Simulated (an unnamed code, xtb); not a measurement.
**C3H9BF2Si2: 4 structures ranked**

4 gas-phase structures of C3H9BF2Si2, from a drawn sample of its isomers (lower ones may exist). Each was relaxed with GFN2-xTB; where two conformers were screened, the lower at r2SCAN-D4/def2-SVP//GFN2-xTB is listed:

A. `C[SiH2]/C=C(/[SiH3])B(F)F`, a singlet
B. `C[C@@H]1[SiH2]C[Si@H]1B(F)F`, a singlet
C. `FB(F)C/C([SiH3])=C\[SiH3]`, a singlet
D. `FB(F)[C@H]1CC[SiH2][SiH2]1`, a singlet

Estimate their order in r2SCAN-D4/def2-SVP//GFN2-xTB energy at these geometries, lowest first.

Calculated order at r2SCAN-D4/def2-SVP//GFN2-xTB: D (0.0), A (80.1), B (81.7), C (126.3) kJ/mol. Less than 1 kcal/mol parts A and B, so the order within that pair means little.

Energies above the lowest of each column, in kJ/mol; the last columns are at r2SCAN-D4/def2-SVP geometries and were run for some of them only (a dash: not run or not comparable):

```json
{"structure": "D", "GFN2-xTB": "0.0", "HF/STO-3G": "0.0", "r2SCAN-D4/def2-SVP//GFN2-xTB": "0.0", "r2SCAN-D4/def2-SVP": "0.0", "CCSD(T)/def2-SVP + ΔMP2/def2-TZVPP": "0.0"}
{"structure": "A", "GFN2-xTB": "79.0", "HF/STO-3G": "152.8", "r2SCAN-D4/def2-SVP//GFN2-xTB": "80.1", "r2SCAN-D4/def2-SVP": "81.5", "CCSD(T)/def2-SVP + ΔMP2/def2-TZVPP": "61.2"}
{"structure": "B", "GFN2-xTB": "113.2", "HF/STO-3G": "84.0", "r2SCAN-D4/def2-SVP//GFN2-xTB": "81.7", "r2SCAN-D4/def2-SVP": "66.7", "CCSD(T)/def2-SVP + ΔMP2/def2-TZVPP": "49.5"}
{"structure": "C", "GFN2-xTB": "57.7", "HF/STO-3G": "206.9", "r2SCAN-D4/def2-SVP//GFN2-xTB": "126.3", "r2SCAN-D4/def2-SVP": "–", "CCSD(T)/def2-SVP + ΔMP2/def2-TZVPP": "–"}
```

Every level run on D puts it lowest or level with the lowest. CCSD(T)/def2-SVP + ΔMP2/def2-TZVPP orders those it was run on as D (0.0), B (49.5), A (61.2) kJ/mol. Some further structures that were screened fall inside this span and aren't listed. Flexible structures stand in one conformer each, not always the lowest. Frequencies (GFN2-xTB) were run for A, B, D alone. The ΔMP2 step shifts differences by up to 22.8 kJ/mol, which makes them less sure. ΔMP2 is the change of the MP2 energy from the smaller to the larger basis.

Over these structures GFN2-xTB departs from r2SCAN-D4/def2-SVP//GFN2-xTB by 29.5 kJ/mol on average once a common shift is removed. The r2SCAN-D4/def2-SVP//GFN2-xTB energy: about 2.9 s on a shared host (unnamed code, xtb 6.7.1).

Hardware for the timed runs behind this: 4 threads of Arm Neoverse V1. The machines were shared, and the unnamed code was a development build.
